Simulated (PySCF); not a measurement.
## Relativistic effects on the NMR shieldings of SMILES [NH3]->[Mo](<-[NH3])(<-[NH3])(<-[C-]#[O+])(<-[C-]#[O+])<-[C-]#[O+], C3H9MoN3O3

Cartesian coordinates in Å; atom numbers follow the order of the lines, from 1:
```xyz
19

Mo   -0.276   -0.300   -0.300
N    -0.316   -0.228    2.049
H    -1.048   -0.909    2.244
H    -0.604    0.642    2.499
H     0.517   -0.554    2.540
C    -0.225   -0.342   -2.230
O    -0.200   -0.374   -3.397
N     2.064   -0.172   -0.124
H     2.338   -0.897   -0.787
H     2.492   -0.421    0.768
H     2.513    0.688   -0.439
C    -2.201   -0.391   -0.428
O    -3.364   -0.453   -0.512
N    -0.265    2.049   -0.236
H    -0.584    2.510    0.616
H    -0.963    2.253   -0.952
H     0.590    2.522   -0.528
C    -0.265   -2.232   -0.335
O    -0.264   -3.399   -0.363
```

Calculated values (PySCF 2.14.0): GIAO shieldings, PBE0/pcSseg-1 (x2c-TZVPall-2c with s functions decontracted on Mo), gas phase, Gaussian nuclear model, PBE0-D3(BJ)/def2-SVP geometry.

Equivalent atoms are averaged.

Isotropic shieldings, SFX2C-1e:
```
                          atoms  σ (ppm)
                            Mo1      279
                     O7/O13/O19    -92.6
                      N2/N8/N14    257.0
                     C6/C12/C18    -52.6
H3/H4/H5/H9/H10/H11/H15/H16/H17    30.22
```

Problem. Give the shieldings of the two-component calculation and the changes.

Solution. 
| atoms | place against the nearest atom past Zn | spin change | σ, full (ppm) |
| --- | --- | --- | --- |
| Mo1 | itself | +434 | 713 |
| O7/O13/O19 | 2 bonds away | +1.8 | -90.8 |
| N2/N8/N14 | bonded | +4.1 | 261.1 |
| C6/C12/C18 | bonded | +4.0 | -48.6 |
| H3/H4/H5/H9/H10/H11/H15/H16/H17 | 2 bonds away | +0.02 | 30.24 |

Spin change: spin–orbit X2C less spin-free X2C; at a heavy nucleus it also holds the spin-dependent field terms, which shield all compounds of the element alike (a few ppm at F already). Among H and C the largest spin change is at C6/C12/C18 (bonded): shielded by 4.0 ppm, so its chemical shift falls against a spin-free estimate.

Problem. How much does spin–orbit coupling lower the total energy, and what happens to the HOMO–LUMO gap?

Solution. With screened-nuclear spin–orbit coupling the energy falls by 7.2 eV, nearly all of it in the cores of the heavy atoms; the gap goes from 4.08 to 4.04 eV.

Cost: of two timed runs behind this (inputs of 19 atoms), the shorter took 3.9 min of wall time and the longer 14 min, on one thread of Arm Neoverse V1. The hosts were shared with other jobs, which can slow a run.
